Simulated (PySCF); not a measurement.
States of one metal complex from SC-NEVPT2 in the d shell, PySCF, above the ground state:

```csv
2S+1,degeneracy,energy / cm⁻¹,f (electric dipole)
2,1,0,–
2,1,1131,0
2,2,11546,6.6e-04
2,1,15088,1.9e-03
```

Which of these complexes, all computed at model or optimised geometries, gave the data?
A. [VO4]4- (d1, tetrahedral)
B. [Ru(NH3)6]3+ (d5, octahedral)
C. Ti(SH)3 (d1, trigonal planar)
D. [Cu(NCH)4]2+ (d9, square planar)

A. [VO4]4- (d1, tetrahedral) has 2A1 (from 2E), then 2B1 (from 2E) at 1131, 2E (from 2T2) at 11546 cm⁻¹ (NEVPT2). The others: [Ru(NH3)6]3+ (d5, octahedral) has 2Ag (from 2T2g), then 2Ag (from 2T2g) at 397, 2Ag (from 2T2g) at 407 cm⁻¹ (NEVPT2); Ti(SH)3 (d1, trigonal planar) has 2A', then 2E'' at 5047, 2E' at 10482 cm⁻¹ (NEVPT2); [Cu(NCH)4]2+ (d9, square planar) has 2A2, then 2A1 at 13238, 2A1 at 13314 cm⁻¹ (NEVPT2).

The d shell alone is too small an active space for [Ru(NH3)6]3+ (an active orbital has only 0.61 squared overlap with the free ion's shell): its levels, fitted parameters, g values and moments show what this model gives and aren't sound predictions.

On [VO4]4-: Charge-transfer states lie outside this active space and may come lower than some of these levels. An active orbital has only 0.74 squared overlap with the free ion's shell, so the metal shell alone is a small active space here. NEVPT2 on the d shell alone tends to put d–d bands too high for such charged or covalently bound ions.

Run times: 4 timed runs behind this (inputs of 5 to 25 atoms) took 3.8 to 44 s of wall time each, on one thread of various Arm Neoverse and Intel Xeon processors. The hosts were shared with other jobs.
